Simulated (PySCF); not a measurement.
AtSe₂⁻: from structure and modes to constants

Computed with PySCF, PBE0, basis At def2-SVPD with ECP60, Se def2-SVPD (scalar-relativistic core potentials, no spin–orbit coupling, density fitting).

The singlet minimum has C2v symmetry. Masses (u): At 209.98713, Se 79.91652.

```xyz
3
charge -1 multiplicity 1, angstrom
At    0.0000    0.0000   -0.5822
Se    2.2463    0.0000    0.7646
Se   -2.2463    0.0000    0.7646
```

Harmonic wavenumbers (cm⁻¹): 64.4 (a1, ×1), 206.6 (a1, ×1), 212.1 (b2, ×1).

Question: Find the principal moments of inertia and the rotational constants. What kind of rotor is it?

Answer: About the centre of mass I = 164.61, 806.51, 971.12 u Å². With B = 16.8576/I this gives 0.1024, 0.0209, 0.01736 cm⁻¹. The molecule is an asymmetric top with κ = -0.92.

Question: What is the harmonic zero-point energy?

Answer: Half the sum of all 3 wavenumbers, 483/2 = 242 cm⁻¹, which is 2.9 kJ/mol (1 cm⁻¹ = 0.0119627 kJ/mol).

Question: Find the vibrational entropy and heat capacity at 298.15 K.

Answer: With u = 1.43878 ω/T, each mode gives S = R[u/(eᵘ−1) − ln(1−e⁻ᵘ)] and C = R u² eᵘ/(eᵘ−1)².
```json
{"ω (cm⁻¹)": "64.4", "u": "0.311", "S (J/(mol K))": "18.06", "C (J/(mol K))": "8.25"}
{"ω (cm⁻¹)": "206.6", "u": "0.997", "S (J/(mol K))": "8.68", "C (J/(mol K))": "7.66"}
{"ω (cm⁻¹)": "212.1", "u": "1.024", "S (J/(mol K))": "8.47", "C (J/(mol K))": "7.63"}
```
The sums over all modes are S = 35.2 and C = 23.5 J/(mol K); the softest mode gives 51 % of the entropy.

This need not be the most stable arrangement of these atoms. The lowest empty level of this anion is unbound, so it and the gap depend on the basis. Spin–orbit coupling, left out here, can matter for elements this heavy.

The PySCF run behind this (3 atoms in its input) needed 32 s (wall time) on 4 threads (processor not recorded).
